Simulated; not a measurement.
Consider the ligand exchange at a B–C bond: `CCBC(=O)O` + `O[SiH3]` → `CCBO[SiH3]` + `O=CO`.

Isolated molecules relaxed with PBE0-D4/def2-TZVP; ΔE leaves out vibrations. CCSD(T)/CBS adds triple-zeta CCSD(T) − MP2 to the extrapolated MP2 energy (def2 sets, frozen cores). This one scheme is used for every species. Each species was taken in one conformer, which may not be the lowest.

```
        level  ΔE (kJ/mol)
 HF/CBS(def2)       -145.6
MP2/CBS(def2)       -130.9
```

Task: What does CCSD(T)/CBS give? (An estimate is asked.)

Result: the program gave: -129.9 kJ/mol. The listed levels differ from it by -15.7, -1.0 kJ/mol.

Largest T1 diagnostic among the species: 0.016.

From PBE to PBE0 (25 % exact exchange), in def2-TZVPP and without D4, ΔE moves by −5.7 kJ/mol. In def2-TZVPP, CCSD(T) changes the Hartree–Fock value by +11.4 kJ/mol (the triples alone add +1.7 kJ/mol) and MP2 changes it by +10.5 kJ/mol.

CCSD(T)/CBS has its own doubt, a few kJ/mol and more with outer-core shells, so smaller differences from it don't rank the levels.

Wall times of runs on species here (5 to 14 atoms): PBE0-D4/def2-TZVPP single point (4 runs), 1 to 3.7 s each; CCSD(T)/def2-TZVPP single point (4 runs), 5.5 s to 6 min each. They ran on 2 to 4 threads of AMD EPYC or Arm Neoverse V1 (where recorded). Some hosts were shared with other jobs. The program was a development build.
